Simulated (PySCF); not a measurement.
## Finite-field polarisability of Si⁺ (silicon, charge +1)

[Ne] 3s2 3p1, 2P determinant. All numbers are calculated (PySCF 2.14, no relativity, point nucleus, in aug-cc-pV(D+d)Z (5s4p3d, 32 functions)). Frozen: [Ne]. Energy changes in a uniform field (μhartree):

```csv
axis,F (au),HF,MP2,CCSD,CCSD(T)
x,0.0032,-98.748,-94.867,-92.262,-92.192
x,0.0064,-395.025,-379.508,-369.086,-368.808
y,0.0031,-98.705,-95.717,-92.324,-92.245
y,0.0062,-395.047,-383.108,-369.540,-369.222
```

By symmetry the remaining axis equals x.

Q: Derive α along x at CCSD(T) from the two fields.

A: With ΔE = −αF²/2 − γF⁴/24, α = −(16 ΔE(F) − ΔE(2F))/(6F²) = 18.01 bohr³.

Q: And the mean polarisability at each level?

A: The components xx, yy, zz at CCSD(T) are 18.01, 19.19, 18.01, the third axis being equal by symmetry to one of the two computed. Means: HF 19.70, MP2 18.99, CCSD 18.42, CCSD(T) 18.40 bohr³.
